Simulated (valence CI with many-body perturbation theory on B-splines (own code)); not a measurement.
## Cm⁸⁸⁺: calculated level list

Level of theory: configuration interaction combined with many-body perturbation theory (CI+MBPT): six valence electrons over a frozen Dirac-Fock core [He], a basis of 9 s, 9 p, 8 d, 6 f, 3 g, 1 h functions for each j, with the one-electron correlation potential Σ1, the two-electron term Σ2, the three-electron term Σ3, Breit, model QED; selected CI, second order for the rest, scaled by the run's own slope (own B-spline code, finite nucleus).

The last digits are not significant, and no measured levels were compared; by estimate large intervals hold to a few tenths of a per cent, small ones and those within an open d or f shell to about a per cent. Among the levels kept, up to 1800 cm⁻¹ of a level comes from second order outside the variational space, and about a tenth of that is noise between levels of different J, which matters for small intervals.

Levels 1 to 45 of 50, with energies above the lowest level, (2s^2 2p1/2^2 2p3/2^2) J=2. "Leading %" is the weight of the configuration and term that name the level; weights of strongly mixed levels are sums over their largest components and can fall short, and the name can then belong to a minority configuration. In the jj column 3d3/2^4 stands for four electrons in 3d with j = 3/2.

```csv
No.,Configuration,Term,J,E (Ry),Leading %,Leading jj,g
1,2s²2p⁴,³P,2,0.0,67,2s^2 2p1/2^2 2p3/2^2 (100 %),1.275
2,2s²2p⁴,¹S,0,6.7,66,2s^2 2p1/2^2 2p3/2^2 (100 %),
3,2s²2p⁴,³P,1,358.7,100,2s^2 2p1/2 2p3/2^3 (100 %),1.447
4,2s²2p⁴,¹D,2,359.9,67,2s^2 2p1/2 2p3/2^3 (100 %),1.095
5,2s2p⁵,³P°,2,404.6,100,2s 2p1/2^2 2p3/2^3 (100 %),1.433
6,2s2p⁵,¹P°,1,413.8,65,2s 2p1/2^2 2p3/2^3 (100 %),1.120
7,2s²2p⁴,³P,0,723.0,66,2s^2 2p3/2^4 (100 %),
8,2s2p⁵,³P°,0,765.1,100,2s 2p1/2 2p3/2^4 (100 %),
9,2s2p⁵,³P°,1,768.3,65,2s 2p1/2 2p3/2^4 (100 %),1.235
10,2p⁶,¹S,0,822.3,100,2p1/2^2 2p3/2^4 (100 %),
11,2s²2p³3s,³P°,2,1058.0,50,2s^2 2p1/2^2 2p3/2 3s (100 %),1.450
12,2s²2p³3s,¹P°,1,1059.0,33,2s^2 2p1/2^2 2p3/2 3s (100 %),1.104
13,2s²2p³3p,³D,2,1071.9,26,2s^2 2p1/2^2 2p3/2 3p1/2 (100 %),1.117
14,2s²2p³3p,³P,1,1071.9,33,2s^2 2p1/2^2 2p3/2 3p1/2 (100 %),1.436
15,2s²2p³3p,³D,3,1175.3,51,2s^2 2p1/2^2 2p3/2 3p3/2 (100 %),1.293
16,2s²2p³3p,³P,1,1175.5,34,2s^2 2p1/2^2 2p3/2 3p3/2 (100 %),1.297
17,2s²2p³3p,³P,2,1178.5,46,2s^2 2p1/2^2 2p3/2 3p3/2 (100 %),1.290
18,2s²2p³3p,³P,0,1181.4,68,2s^2 2p1/2^2 2p3/2 3p3/2 (100 %),
19,2s²2p³3d,³D°,2,1187.6,33,2s^2 2p1/2^2 2p3/2 3d3/2 (100 %),1.016
20,2s²2p³3d,³F°,3,1188.3,27,2s^2 2p1/2^2 2p3/2 3d3/2 (100 %),1.032
21,2s²2p³3d,³D°,1,1188.8,37,2s^2 2p1/2^2 2p3/2 3d3/2 (100 %),1.035
22,2s²2p³3d,³P°,0,1189.6,66,2s^2 2p1/2^2 2p3/2 3d3/2 (100 %),
23,2s²2p³3d,³F°,4,1210.8,52,2s^2 2p1/2^2 2p3/2 3d5/2 (100 %),1.214
24,2s²2p³3d,³D°,2,1212.0,34,2s^2 2p1/2^2 2p3/2 3d5/2 (100 %),1.194
25,2s²2p³3d,³D°,3,1213.4,49,2s^2 2p1/2^2 2p3/2 3d5/2 (100 %),1.197
26,2s²2p³3d,¹P°,1,1214.9,31,2s^2 2p1/2^2 2p3/2 3d5/2 (100 %),1.092
27,2s²2p³3s,⁵S°,2,1415.9,55,2s^2 2p1/2 2p3/2^2 3s (100 %),1.555
28,2s²2p³3s,³S°,1,1417.1,56,2s^2 2p1/2 2p3/2^2 3s (100 %),1.273
29,2s²2p³3s,³D°,3,1417.4,100,2s^2 2p1/2 2p3/2^2 3s (100 %),1.271
30,2s²2p³3s,¹D°,2,1418.5,68,2s^2 2p1/2 2p3/2^2 3s (100 %),0.988
31,2s²2p³3s,³P°,0,1423.9,100,2s^2 2p1/2 2p3/2^2 3s (100 %),
32,2s²2p³3s,³P°,1,1424.1,67,2s^2 2p1/2 2p3/2^2 3s (100 %),1.269
33,2s²2p³3p,⁵P,1,1429.2,46,2s^2 2p1/2 2p3/2^2 3p1/2 (100 %),1.609
34,2s²2p³3p,³F,2,1429.7,33,2s^2 2p1/2 2p3/2^2 3p1/2 (100 %),1.165
35,2s²2p³3p,³F,3,1430.6,44,2s^2 2p1/2 2p3/2^2 3p1/2 (100 %),1.049
36,2s²2p³3p,³P,2,1436.0,49,2s^2 2p1/2 2p3/2^2 3p1/2 (99 %),1.269
37,2s²2p³3p,³D,1,1436.8,74,2s^2 2p1/2 2p3/2^2 3p1/2 (100 %),0.600
38,2s²2p³3p,³P,0,1442.7,66,2s^2 2p1/2 2p3/2^2 3p1/2 (99 %),
39,2s2p⁴3s,⁵P,3,1455.7,68,2s 2p1/2^2 2p3/2^2 3s (100 %),1.498
40,2s2p⁴3s,³P,2,1459.1,57,2s 2p1/2^2 2p3/2^2 3s (100 %),1.331
41,2s2p⁴3s,³S,1,1467.6,66,2s 2p1/2^2 2p3/2^2 3s (100 %),1.946
42,2s2p⁴3s,¹P,1,1468.5,35,2s 2p1/2^2 2p3/2^2 3s (100 %),0.939
43,2s2p⁴3s,³P,2,1469.4,58,2s 2p1/2^2 2p3/2^2 3s (100 %),1.330
44,2s2p⁴3p,³D°,3,1470.2,41,2s 2p1/2^2 2p3/2^2 3p1/2 (100 %),1.277
45,2s2p⁴3p,⁵P°,2,1470.3,29,2s 2p1/2^2 2p3/2^2 3p1/2 (100 %),1.537
```

The ionisation energy to 2s²2p³ ²P°3/2 of the next ion comes out as 28683 eV (NIST: 28700 ± 300 eV (theoretical)). All 50 levels together are meant to be complete up to 1493.5 Ry.

The calculation behind this took 5.5 min (wall time) on one thread of Intel Xeon at 2.3 GHz. The host was shared with other jobs.
